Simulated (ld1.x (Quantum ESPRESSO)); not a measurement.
Tm ultrasoft: all-electron and pseudo phase curves

thulium (Tm), ultrasoft, made with ld1.x (Quantum ESPRESSO) 7.5 (PBE, scalar-relativistic). Core [Kr] 4d10 4f13, reference 5s2 5p6 5d0 6s1 6p1. Waves: 5s (bound): rcut 1.60, rcutus 1.70 bohr; 6s (bound): rcut 1.60, rcutus 1.70 bohr; 5p (bound): rcut 2.30, rcutus 2.65 bohr; 6p (bound): rcut 2.30, rcutus 2.65 bohr; 5d (bound, empty): rcut 2.70, rcutus 3.35 bohr; 5d channel at 0.35 Ry: rcut 2.70, rcutus 3.35 bohr. Local part: all-electron potential smoothed inside 1.30 bohr (lloc = -1). Core correction: none. Augmentation charge: built from norm-conserving waves at rcut, not smoothed further.

The phase is arctan(r·u′/u) with u = r·R(r), unwrapped; energies in Ry, scanned from -6 to 5 Ry. A pole is an energy at which the radial function vanishes at the test radius. The pseudo phase is shifted by a multiple of π to meet the all-electron one at the reference energy, and phase errors are pseudo minus all-electron; the curves can meet again beyond the range given. Levels narrower than the energy grid can be missing from the lists of poles. n/a: not evaluated, since a narrow level or a reset projector energy made the automatic matching unsafe.

```csv
channel,radius (bohr),reference energy (Ry),"poles, all-electron","poles, pseudo",unbroken range about the reference energy with phases within 0.05 rad,phase error 1 Ry above the reference energy (rad)
s,3.66,-0.35,"-4.03, 0.61","-4.15, 0.97",n/a,n/a
p,3.66,-0.13,"-2.08, 1.52","-2.18, -2.02, 0.60, 3.36",not even at the reference energy,-1.826
d,3.66,-0.14,"0.19, 3.23","0.10, 3.62",not even at the reference energy,-0.057
```

A Bessel basis up to 400 Ry misses an occupied level by 1.21 Ry, so cutoffs and ghosts were not judged. Its overlap operator is not positive definite in a basis up to 400 Ry (lowest eigenvalue p -0.81), so the file is unfit for use: the generalised eigenproblem breaks down once the basis is large enough, and its test numbers describe a broken file. The potential misses its own reference levels by up to 1.6 eV, so it is not fit for use.

Phases in the s channel:

| E (Ry) | all-electron | pseudo |
| --- | --- | --- |
| -6.00 | 1.453 | 4.594 |
| -5.74 | 1.450 | 4.591 |
| -5.48 | 1.447 | 4.588 |
| -5.22 | 1.443 | 4.584 |
| -4.96 | 1.439 | 4.580 |
| -4.70 | 1.435 | 4.576 |
| -4.44 | 1.430 | 4.570 |
| -4.18 | 1.422 | 4.541 |
| -3.92 | -1.717 | 1.421 |
| -3.66 | -1.726 | 1.413 |
| -3.40 | -1.734 | 1.403 |
| -3.14 | -1.742 | -1.730 |
| -2.88 | -1.752 | -1.749 |
| -2.62 | -1.764 | -1.762 |
| -2.36 | -1.778 | -1.777 |
| -2.10 | -1.797 | -1.794 |
| -1.84 | -1.820 | -1.817 |
| -1.58 | -1.853 | -1.847 |
| -1.32 | -1.902 | -1.891 |
| -1.06 | -1.984 | -1.960 |
| -0.80 | -2.153 | -2.086 |
| -0.54 | -2.647 | -2.381 |
| -0.28 | -3.841 | -3.228 |
| -0.02 | -4.400 | -4.130 |
| 0.24 | -4.588 | -4.452 |
| 0.50 | -4.683 | -4.589 |
| 0.76 | -4.745 | -4.667 |
| 1.02 | -4.796 | -4.721 |
| 1.28 | -4.845 | -4.765 |
| 1.54 | -4.901 | -4.806 |
| 1.80 | -4.978 | -4.849 |
| 2.06 | -5.108 | -4.903 |
| 2.32 | -5.394 | -4.980 |
| 2.58 | -6.202 | -5.117 |
| 2.84 | -7.130 | -5.438 |
| 3.10 | -7.471 | -6.364 |
| 3.36 | -7.612 | -7.220 |
| 3.62 | -7.689 | -7.510 |
| 3.88 | -7.738 | -7.634 |
| 4.14 | -7.773 | -7.702 |
| 4.40 | -7.799 | -7.747 |
| 4.66 | -7.821 | -7.779 |
| 4.92 | -7.840 | -7.805 |

Time and hardware: the run behind this took 4 s (wall time) on one thread (processor not recorded).
